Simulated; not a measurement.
Cost and result up the ladder for ScMe3 (C3H9Sc) (13 atoms). Total charge 0; singlet. Geometry: PBE0-D4/def2-SVP.

```xyz
13

Sc   -0.0011    0.0021   -0.0001
C     0.9957   -0.2783   -1.9190
H     1.0800   -1.3426   -2.2086
H     2.0229    0.1356   -1.9089
H     0.4672    0.2422   -2.7410
C    -0.3889    2.0135    0.7476
H     0.1571    2.2084    1.6913
H    -1.4602    2.1692    0.9799
H    -0.0918    2.8052    0.0345
C    -0.6126   -1.7339    1.1688
H    -1.1466   -1.4646    2.0993
H     0.2578   -2.3522    1.4632
H    -1.2795   -2.4045    0.5930
```

The program on 4 threads of Intel Xeon on a shared host. Times are rough, and most runs start from the orbitals of an earlier one. ωB97M-V/def2-TZVP serves as the yardstick here, not as an exact answer. Differences are given only for rows in sets of like size (and for xTB, whose basis is part of the method), since another set adds its own error. Binding counts from free atoms at the same level (Sc doublet, C triplet, H doublet; other spins of the atoms weren't run), without zero-point energy or a counterpoise term.

The 6-31G sets use Cartesian d functions. B3LYP takes the VWN-RPA correlation. HSE06 is defined as in plane-wave codes, on full-range PBE exchange. Correlated methods freeze 8 core orbitals; core or outer-core shells of Sc are correlated, in sets that lack core-valence functions.

Correlated methods converge slowly with the basis.

```
                              level  functions  binding energy per atom (eV)  difference from ωB97M-V/def2-TZVP (eV)
                           HF/6-31G         74                          2.71                                       –
                  ωB97M-V/def2-TZVP        192                          3.68                                    0.00
                       HF/def2-TZVP        192                          2.76                                   -0.92
                  ωB97X-V/def2-TZVP        192                          3.70                                    0.01
                          HF/STO-3G         42                          3.71                                       –
LDA (SPW92)/def2-TZVP (with forces)        192                          4.16                                    0.47
                    PBE-D4/def2-SVP        118                          3.78                                       –
                   PBE0-D4/def2-SVP        118                          3.72                                       –
                 HSE06-D4/def2-TZVP        192                          3.70                                    0.02
                     B3LYP-D4/6-31G         74                          3.68                                       –
                  CCSD(T)/def2-TZVP        192                          3.57                                   -0.11
                  PBE0-D4/def2-TZVP        192                          3.70                                    0.02
```

Estimate how long each takes.

HF/STO-3G 0.91 s; HF/6-31G 2.5 s; HF/def2-TZVP 4.2 s; PBE-D4/def2-SVP 4.3 s; B3LYP-D4/6-31G 4.5 s; LDA (SPW92)/def2-TZVP (with forces) 4.7 s; PBE0-D4/def2-SVP 5.5 s; PBE0-D4/def2-TZVP 6.5 s; HSE06-D4/def2-TZVP 7 s; ωB97M-V/def2-TZVP 17 s; ωB97X-V/def2-TZVP 17 s; CCSD(T)/def2-TZVP 92 s. On shared hardware such times vary by a factor of up to 3.
